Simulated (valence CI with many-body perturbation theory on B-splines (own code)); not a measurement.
E1 line list for Bk XVI

Method: relativistic CI+MBPT: four valence electrons over a frozen Dirac-Fock core [Xe] 4f14 5d10, a basis of 7 s, 7 p, 7 d, 7 f, 4 g, 2 h functions for each j, with the one-electron correlation potential Σ1 (screened to all orders), the two-electron term Σ2, the three-electron term Σ3, Breit, model QED; selected single and double excitations, second order for the rest, scaled by the run's own slope (own B-spline code, finite nucleus).

No measured levels were compared; by estimate terms of the open shell hold to a few per cent of their energy, and close levels can change places; configurations with another count of f electrons can be misplaced by thousands of cm⁻¹. Among the levels kept, up to 290 cm⁻¹ of a level comes from second order outside the variational space, and about a tenth of that is noise between levels of different J, which matters for small intervals.

Lines 101 to 150 of 547 in falling wavelength, among levels below 58.710 eV, chosen from the strongest by gf and those to the six lowest levels. Wavelengths and rates use the calculated energies, so an error of 2000 cm⁻¹ moves a line at 464.1 Å by 0.93 % and its rate by three times that or more. Electric multipoles are in the length gauge, E1 and E2 with the static RPA response of the core. Weak lines are less certain than strong ones. Lines between different terms over intervals too small for the method are left out, as are lines whose strength nearly cancels. Where a level lies close to another of its J and parity, the split of strength between their lines is uncertain. The highest levels of a list are the least certain.

Levels are named by their leading jj configuration (3d3/2^4 stands for four electrons in 3d with j = 3/2), which in mixed levels can hold well under half, so a name can repeat and another be missing. Letters in brackets count levels of one name in rising energy.

```
λ vac (Å)                           Upper                   Lower   A (s⁻¹)  log gf  Branch %
    464.1  (5f7/2 6s 6p1/2 6p3/2) J=4 [b]  (5f7/2 6s^2 6p3/2) J=3  5.53e+08   -0.79       2.9
    463.9  (5f5/2 5f7/2 6s 6p1/2) J=6 [c]      (5f7/2^2 6s^2) J=6  5.45e+08   -0.64      90.9
    463.3      (5f7/2^2 6s 6p1/2) J=2 [b]  (5f5/2 5f7/2 6s^2) J=1  3.60e+08   -1.24      24.7
    463.2  (5f5/2 5f7/2 6s 6p1/2) J=3 [d]  (5f5/2 5f7/2 6s^2) J=2  1.31e+09   -0.53      53.6
    463.2      (5f7/2^2 6s 6p1/2) J=5 [a]      (5f7/2^2 6s^2) J=4  1.78e+09   -0.20      90.4
    463.0  (5f5/2 5f7/2 6s 6p1/2) J=6 [b]  (5f5/2 5f7/2 6s^2) J=5  7.75e+08   -0.49      62.9
    463.0      (5f5/2^2 6s 6p1/2) J=3 [b]      (5f5/2^2 6s^2) J=2  1.27e+09   -0.54      61.9
    462.9  (5f5/2 5f7/2 6s 6p1/2) J=4 [e]  (5f5/2 5f7/2 6s^2) J=4  4.56e+08   -0.88      36.2
    462.6          (6s 6p1/2^2 6p3/2) J=1  (5f5/2 6s^2 6p3/2) J=2  2.47e+08   -1.62       1.1
    462.3  (5f5/2 6s 6p1/2 6p3/2) J=4 [b]  (5f5/2 6s^2 6p3/2) J=3  9.57e+08   -0.56      32.8
    462.0  (5f5/2 5f7/2 6s 6p1/2) J=4 [a]      (5f5/2^2 6s^2) J=4  1.04e+09   -0.52      65.4
    461.7      (5f7/2^2 6s 6p1/2) J=5 [b]  (5f5/2 5f7/2 6s^2) J=6  1.50e+09   -0.28      72.9
    461.6  (5f5/2 5f7/2 6s 6p1/2) J=5 [b]  (5f5/2 5f7/2 6s^2) J=5  6.99e+08   -0.61      37.5
    461.3  (5f7/2 6s 6p1/2 6p3/2) J=4 [a]  (5f5/2 6s^2 6p3/2) J=4  5.43e+07   -1.81       1.8
    460.9  (5f5/2 5f7/2 6s 6p1/2) J=3 [b]  (5f5/2 5f7/2 6s^2) J=3  1.46e+09   -0.49      61.5
    460.7          (5f7/2 6s 6p1/2^2) J=3      (5f5/2^2 6s^2) J=4  1.20e+09   -0.57      34.6
    460.5      (5f5/2 5f7/2^2 6s) J=3 [h]  (5f5/2 6s^2 6p3/2) J=3  1.58e+08   -1.45      18.2
    460.4  (5f5/2 5f7/2 6s 6p1/2) J=5 [a]      (5f5/2^2 6s^2) J=4  5.71e+08   -0.70      55.5
    460.3      (5f7/2^2 6s 6p1/2) J=2 [c]      (5f7/2^2 6s^2) J=2  1.08e+09   -0.77      71.1
    460.2      (5f7/2^2 6s 6p1/2) J=2 [a]  (5f5/2 5f7/2 6s^2) J=2  1.81e+08   -1.54      14.6
    459.8      (5f7/2 6s 6p1/2 6p3/2) J=1  (5f7/2 6s^2 6p3/2) J=2  6.95e+08   -1.18       2.8
    459.8  (5f7/2 6s 6p1/2 6p3/2) J=5 [b]  (5f7/2 6s^2 6p3/2) J=4  1.23e+09   -0.37      40.0
    459.8      (5f5/2 5f7/2^2 6s) J=7 [a]  (5f5/2 5f7/2 6s^2) J=6  2.81e+08   -0.87      97.0
    459.7  (5f5/2 5f7/2 6s 6p1/2) J=4 [e]  (5f5/2 5f7/2 6s^2) J=3  4.61e+08   -0.88      36.6
    459.5  (5f5/2 5f7/2 6s 6p1/2) J=4 [c]  (5f5/2 5f7/2 6s^2) J=5  1.47e+08   -1.38      11.8
    458.9  (5f5/2 6s 6p1/2 6p3/2) J=4 [c]  (5f7/2 6s^2 6p3/2) J=4  5.65e+08   -0.79       2.1
    458.4          (5f5/2 6s 6p1/2^2) J=3  (5f5/2 6s^2 6p1/2) J=2  1.80e+09   -0.40      47.9
    457.7  (5f5/2 6s 6p1/2 6p3/2) J=2 [a]  (6s^2 6p1/2 6p3/2) J=2  5.68e+08   -1.05      23.1
    457.0      (5f5/2 5f7/2 6s 6p1/2) J=0  (5f5/2 5f7/2 6s^2) J=1  1.88e+09   -1.23      99.9
    456.9  (5f5/2 6s 6p1/2 6p3/2) J=3 [b]  (5f5/2 6s^2 6p3/2) J=3  1.12e+09   -0.61      18.3
    456.5                (5f5/2^3 6s) J=5  (5f5/2 5f7/2 6s^2) J=6  1.20e+08   -1.38      43.6
    456.4          (5f7/2^2 6s 6p1/2) J=6  (5f5/2 5f7/2 6s^2) J=6  2.26e+09   -0.04      87.9
    456.0          (5f7/2 6s 6p1/2^2) J=4  (5f7/2 6s^2 6p1/2) J=4  1.65e+09   -0.33      49.0
    456.0  (5f5/2 5f7/2 6s 6p1/2) J=4 [b]      (5f5/2^2 6s^2) J=4  5.63e+08   -0.80      52.0
    454.8  (5f5/2 5f7/2 6s 6p1/2) J=5 [c]  (5f5/2 5f7/2 6s^2) J=5  1.55e+09   -0.28      60.2
    454.8  (5f5/2 5f7/2 6s 6p1/2) J=4 [f]  (5f5/2 5f7/2 6s^2) J=4  1.51e+08   -1.37       8.3
    454.5      (5f7/2^2 6s 6p1/2) J=1 [a]      (5f7/2^2 6s^2) J=2  1.77e+09   -0.78      94.5
    454.4  (5f5/2 5f7/2 6s 6p3/2) J=3 [b]  (5f7/2 6s^2 6p3/2) J=2  2.40e+08   -1.28       0.9
    454.3  (5f7/2 6s 6p1/2 6p3/2) J=5 [b]  (5f7/2 6s^2 6p3/2) J=5  1.31e+08   -1.35       4.3
    453.8          (5f5/2^2 6s 6p1/2) J=5  (5f7/2 6s^2 6p1/2) J=4  6.01e+07   -1.69       4.7
    453.4          (5f7/2 6s 6p1/2^2) J=4  (5f7/2 6s^2 6p1/2) J=3  1.71e+09   -0.32      50.7
    452.8          (5f5/2 6s 6p1/2^2) J=2  (5f5/2 6s^2 6p1/2) J=3  2.44e+09   -0.43      72.5
    452.4  (5f5/2 5f7/2 6s 6p1/2) J=4 [d]  (5f5/2 5f7/2 6s^2) J=5  3.15e+08   -1.06      23.3
    452.3  (5f5/2 5f7/2 6s 6p1/2) J=2 [b]  (5f5/2 5f7/2 6s^2) J=3  1.15e+09   -0.75      68.2
    451.8          (6s 6p1/2^2 6p3/2) J=2  (6s^2 6p1/2 6p3/2) J=1  1.17e+09   -0.75      40.6
    451.7  (5f7/2 6s 6p1/2 6p3/2) J=2 [a]  (5f5/2 6s^2 6p3/2) J=2  1.57e+08   -1.62       1.3
    451.7  (5f5/2 5f7/2 6s 6p1/2) J=4 [f]  (5f5/2 5f7/2 6s^2) J=3  2.94e+08   -1.09      16.2
    451.6      (5f7/2^2 6s 6p1/2) J=4 [a]  (5f5/2 5f7/2 6s^2) J=4  7.85e+08   -0.67      61.9
    451.0      (5f7/2^2 6s 6p1/2) J=4 [b]      (5f7/2^2 6s^2) J=4  1.82e+09   -0.30      85.6
    450.9      (5f5/2 5f7/2 6s 6p3/2) J=2  (5f7/2 6s^2 6p3/2) J=2  2.78e+08   -1.37       1.7
```

Q: How does gf follow from A for the line at 453.8 Å?

A: gf = 1.4992 × (2J+1)_upper × A / σ², with σ = 220341 cm⁻¹ and 2J+1 = 11: gf = 0.0204.

Cost: the calculation behind this needed 5.9 min on one thread of Intel Xeon at 2.3 GHz. The host was shared with other jobs.
